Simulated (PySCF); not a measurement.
Delta-SCF ions had no search for a lower state. Excitations are Tamm–Dancoff values on a coarser integration grid. The basis has no diffuse functions, so Rydberg states are missing or too high.

Z-matrix (Å, degrees):
```
In
N 1 2.0544
C 2 1.4425 1 125.60
H 3 1.0997 2 111.49 1 4.62
H 3 1.1114 4 106.99 2 -122.25
H 3 1.1121 4 107.48 5 -113.87
C 2 1.4435 3 113.12 4 -175.44
H 7 1.1022 2 111.35 3 177.89
H 7 1.1116 8 107.23 2 122.90
H 7 1.1119 8 107.11 9 113.84
N 1 2.0554 2 116.72 3 13.40
C 11 1.4423 1 126.00 2 13.21
H 12 1.0997 11 111.48 1 4.39
H 12 1.1114 13 106.97 11 -122.26
H 12 1.1122 13 107.45 14 -113.85
C 11 1.4432 12 113.14 13 -175.37
H 16 1.1027 11 111.32 12 177.56
H 16 1.1116 17 107.17 11 122.90
H 16 1.1119 17 107.01 18 113.81
Si 1 2.5729 2 122.52 3 -166.20
H 20 1.4929 1 110.89 2 -11.64
H 20 1.4931 21 108.32 8 124.36
H 20 1.4937 21 108.12 22 116.81
```
Charge 0, multiplicity 1.

Task: Give the T1 excitation (TDA), HOMO–LUMO gap, HOMO, vertical ionisation energy (Delta-SCF) and S1–T1 gap (TDA) at the level PySCF with M06-2X/def2-TZVP // B3LYP-D3(BJ)/def2-SVP.

Result: 
```
Quantity                                  Result
--------------------------------------  --------
T1 excitation (TDA)                      3.33 eV
HOMO–LUMO gap                            6.21 eV
HOMO                                    -6.82 eV
vertical ionisation energy (Delta-SCF)   7.39 eV
S1–T1 gap (TDA)                          0.75 eV
```
